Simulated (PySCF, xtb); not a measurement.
Pb(H)(NMe2) (C2H7NPb), SMILES [PbH][N](C)C (connectivity only; charge and spin as stated), neutral, multiplicity 1.

xtb 6.7.1 with GFN2-xTB at its own geometry gives an orbital gap of 2.45 eV and a dipole moment of 3.17 D.

The structure is a stationary point at B3LYP-D3(BJ)/def2-SVP. The def2 effective core potentials stand for the cores of Pb; spin–orbit coupling is left out.

**Question.** What does CAM-B3LYP/def2-TZVP (PySCF) give? (The exact figures need the calculation; the answer reports its results.)

**Answer.** gap 6.03 eV (levels -7.25 and -1.22 eV), dipole 1.20 D.
